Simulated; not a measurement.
```yaml
crystal:
  periodic: [false, false, false]
  atoms:
    - {symbol: In, position_ang: [0.012677, 0.015117, -1.507658]}
    - {symbol: As, position_ang: [-0.010929, -0.013111, 1.364621]}
    - {symbol: C, position_ang: [1.476332, 0.852914, 2.290853]}
    - {symbol: C, position_ang: [-1.524188, 0.833620, 2.266315]}
    - {symbol: C, position_ang: [-0.006919, -1.754505, 2.252147]}
    - {symbol: H, position_ang: [1.367175, 0.763329, 3.382510]}
    - {symbol: H, position_ang: [1.506314, 1.916078, 2.010557]}
    - {symbol: H, position_ang: [2.420455, 0.384973, 1.975397]}
    - {symbol: H, position_ang: [-1.584526, 1.888068, 1.959158]}
    - {symbol: H, position_ang: [-2.453576, 0.330539, 1.961428]}
    - {symbol: H, position_ang: [-1.415453, 0.773869, 3.360050]}
    - {symbol: H, position_ang: [-0.882621, -2.331581, 1.920570]}
    - {symbol: H, position_ang: [0.900294, -2.305129, 1.963085]}
    - {symbol: H, position_ang: [-0.034086, -1.639427, 3.346530]}
    - {symbol: C, position_ang: [2.214134, -0.019828, -1.684189]}
    - {symbol: C, position_ang: [2.856535, -1.262392, -1.069382]}
    - {symbol: H, position_ang: [2.616383, 0.899034, -1.219178]}
    - {symbol: H, position_ang: [2.471145, 0.052049, -2.757166]}
    - {symbol: H, position_ang: [3.960056, -1.267607, -1.154354]}
    - {symbol: H, position_ang: [2.625558, -1.358865, 0.008303]}
    - {symbol: H, position_ang: [2.496109, -2.190826, -1.545853]}
    - {symbol: C, position_ang: [-1.054096, 1.940684, -1.689027]}
    - {symbol: C, position_ang: [-0.313197, 3.113467, -1.048595]}
    - {symbol: H, position_ang: [-2.060152, 1.824674, -1.245656]}
    - {symbol: H, position_ang: [-1.222888, 2.136537, -2.763968]}
    - {symbol: H, position_ang: [-0.859591, 4.072027, -1.135988]}
    - {symbol: H, position_ang: [-0.135690, 2.952166, 0.031378]}
    - {symbol: H, position_ang: [0.680188, 3.270718, -1.503778]}
    - {symbol: C, position_ang: [-1.118982, -1.868846, -1.729684]}
    - {symbol: C, position_ang: [-2.517233, -1.819364, -1.115555]}
    - {symbol: H, position_ang: [-0.524626, -2.687427, -1.283459]}
    - {symbol: H, position_ang: [-1.183822, -2.101494, -2.808704]}
    - {symbol: H, position_ang: [-3.072660, -2.770599, -1.223680]}
    - {symbol: H, position_ang: [-2.487224, -1.596333, -0.032308]}
    - {symbol: H, position_ang: [-3.140935, -1.032508, -1.574717]}
basis:
  gaussian: {orbitals: def2-mTZVP}
magnetization: {spin_polarized: true, initial_magnetization: 2}
hamiltonian: {xc: {name: HF}}
correlation: {method: mp2, frozen_orbitals: {In: 9}}
scf: {omitted_lower_state_checks: [starts]}
output: {forces: true}
```

```sh
$ dft run in.yaml --threads 4 --pin off --events-out ev --progress --plain --max-ram 6963MiB
```

Output, abridged:

```
Functional definition: HF
Error: "frozen_orbitals" has no count for As
```

In this input frozen orbitals are typed for one element alone, and the program wants a count for each (the count typed has to fit that element's core, too). The program refused the input.

The run behind this (35 atoms in its input) lasted 0.1 s of wall time on 4 threads of AMD EPYC 7R43. The host was shared with other jobs. The program was a development build.
